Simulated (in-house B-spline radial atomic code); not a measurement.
What moves the levels of Es II (Es+) ([Rn] 5f11 7s1)? Computed with an all-electron radial atomic-structure program (B-spline basis): Dirac-Hartree-Fock, average of configuration, Fermi nucleus of rms radius 5.85048 fm.

Baseline run (computed): total energy -33952.5741 hartree, 1s1/2 at -5125.605 hartree, 7s1/2 at -11.468 eV with <r> = 3.748 bohr.

Scaling the speed of light c (a factor of 100 is close to the non-relativistic limit):

```csv
c/c0,ΔE (hartree),7s1/2 level (eV),7s1/2 <r> (bohr)
0.9,-1234.8,-12.3883,3.501
0.98,-198.45,-11.605,3.708
1.02,180.66,-11.347,3.785
2,2736.7,-9.9279,4.299
100,3409.4,-9.62615,4.433
```

Changing the nucleus:

| nucleus | ΔE (eV) |
| --- | --- |
| Gaussian nucleus of rms radius 5.85048 fm | -10.5 |
| uniform spherical nucleus of rms radius 5.85048 fm | 2.09 |
| Gaussian nucleus of rms radius 0.01 fm | -1010 |
| Fermi nucleus of rms radius 5.7335 fm | -27.5 |
| Fermi nucleus of rms radius 5.9675 fm | 27.7 |

A larger nucleus binds the electrons less, roughly as the density at the nucleus times the change of the nuclear <r²>. At equal rms radius the shape enters only through higher moments. A radius of 0.01 fm is nearly a point.

Task: The nuclear charge is raised by 0.1. What does the Hellmann-Feynman theorem predict for the energy, and what is found?

Result: dE/dZ ≈ -Σ<1/r>, which is -902.266 at the start and -903.995 at the end; their mean times 0.1 is -90.313 hartree, and the two runs differ by -90.286 hartree. The gap comes from the finite nucleus, inside which the potential is weaker than 1/r.

Time and hardware: 12 timed runs behind this took 1.3 to 3.6 s of wall time each (median 2 s), on one thread (processor not recorded).
